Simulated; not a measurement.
Q: Lr I, configuration [Rn] 5f14 6d2 7s1 (not the ground configuration). Method: scalar-relativistic Kohn-Sham, PBE, spin-polarised, spherical densities, finite nucleus; open shells are filled with parallel spins first (spin-orbit coupling, left out, can overturn this in heavy ions); Fermi nuclear charge, rms radius 5.95 fm (estimated from 0.836 A^(1/3) + 0.57 fm); computed with a radial shooting solver on a logarithmic mesh with Libxc functionals. Some entries of the table are withheld. Estimate them.

| orbital | occ. | eigenvalue (eV) | <1/r> (bohr^-1) | r(max) (bohr) |
|---|---|---|---|---|
| 1s up | 1 | -153747.2 | 153.0 | 0.006493 |
| 1s down | 1 | -153747.1 | 153.0 | 0.006493 |
| 2s up | 1 | -30083.02 | 36.15 | 0.04015 |
| 2s down | 1 | -30083.00 | 36.15 | 0.04015 |
| 2p up | 3 | -23829.27 | 27.99 | 0.03566 |
| 2p down | 3 | -23829.26 | 27.99 | 0.03566 |
| 3s down | 1 | -7858.464 | 13.14 | 0.1147 |
| 3s up | 1 | -7858.463 | 13.14 | 0.1147 |
| 3p down | 3 | -6165.166 | 10.90 | 0.1206 |
| 3p up | 3 | -6165.165 | 10.90 | 0.1206 |
| 3d up | 5 | -4946.840 | 9.952 | 0.09921 |
| 3d down | 5 | -4946.833 | 9.952 | 0.09921 |
| 4s up | 1 | -2127.366 | 5.761 | 0.2543 |
| 4s down | 1 | -2127.354 | 5.761 | 0.2543 |
| 4p up | 3 | -1577.034 | 4.888 | 0.2777 |
| 4p down | 3 | -1577.022 | 4.888 | 0.2777 |
| 4d up | 5 | -1112.625 | 4.402 | 0.2801 |
| 4d down | 5 | -1112.609 | 4.402 | 0.2801 |
| 4f up | 7 | -652.1684 | 4.060 | 0.2385 |
| 4f down | 7 | -652.1572 | 4.060 | 0.2385 |
| 5s up | 1 | -496.8112 | 2.685 | 0.5143 |
| 5s down | 1 | -496.7923 | 2.685 | 0.5143 |
| 5p up | 3 | -318.7285 | 2.259 | 0.5788 |
| 5p down | 3 | -318.7187 | 2.259 | 0.5788 |
| 5d up | 5 | -157.3837 | 1.903 | 0.6429 |
| 5d down | 5 | -157.3729 | 1.903 | 0.6429 |
| 6s up | 1 | (1) | 1.135 | 1.071 |
| 6s down | 1 | (2) | 1.138 | 1.070 |
| 6p up | 3 | (3) | (4) | 1.320 |
| 6p down | 3 | (5) | (6) | 1.314 |
| 5f up | 7 | -11.1197 | 1.341 | 0.7624 |
| 5f down | 7 | -10.9506 | 1.348 | 0.7619 |
| 7s up | 1 | -5.6119 | 0.3603 | 2.923 |
| 7s down | 0 | -3.8594 | 0.3656 | 2.900 |
| 6d up | 2 | -1.6173 | 0.4014 | 2.193 |

A: 
(1) 6s up eigenvalue (eV): -69.9512
(2) 6s down eigenvalue (eV): -69.7084
(3) 6p up eigenvalue (eV): -29.4461
(4) 6p up <1/r> (bohr^-1): 0.8512
(5) 6p down eigenvalue (eV): -28.8085
(6) 6p down <1/r> (bohr^-1): 0.8593

The calculation behind this took 0.5 s of wall time on one thread (processor not recorded).
